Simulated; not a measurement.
## (HSiO1.5)8 cage, 4-membered prism (charge 0, multiplicity 1)

These are PBE0-D3(BJ)/def2-SVP // PBE-D3(BJ)/def2-SVP values and carry that method's errors.

```yaml
HOMO: -8.94 eV
dipole_moment: 0.00 D
LUMO: 0.45 eV
HOMO–LUMO gap: 9.39 eV
vertical ionisation energy (Delta-SCF): 10.36 eV
total_energy: -3221.3575 Ha
cost: about 40 core-minutes (a rough figure)
```

```xyz
28

Si     2.2557     0.0000     1.5950
Si     0.0000     2.2557     1.5950
Si    -2.2557     0.0000     1.5950
Si     0.0000    -2.2557     1.5950
Si     2.2557     0.0000    -1.5950
Si     0.0000     2.2557    -1.5950
Si    -2.2557     0.0000    -1.5950
Si     0.0000    -2.2557    -1.5950
O      1.3592     1.3592     1.9222
O      1.3592    -1.3592     1.9222
O      2.7184     0.0000     0.0000
O     -1.3592     1.3592     1.9222
O      0.0000     2.7184     0.0000
O     -1.3592    -1.3592     1.9222
O     -2.7184     0.0000     0.0000
O      0.0000    -2.7184     0.0000
O      1.3592     1.3592    -1.9222
O      1.3592    -1.3592    -1.9222
O     -1.3592     1.3592    -1.9222
O     -1.3592    -1.3592    -1.9222
H      3.4641     0.0000     2.4495
H      0.0000     3.4641     2.4495
H     -3.4641     0.0000     2.4495
H      0.0000    -3.4641     2.4495
H      3.4641     0.0000    -2.4495
H      0.0000     3.4641    -2.4495
H     -3.4641     0.0000    -2.4495
H      0.0000    -3.4641    -2.4495
```
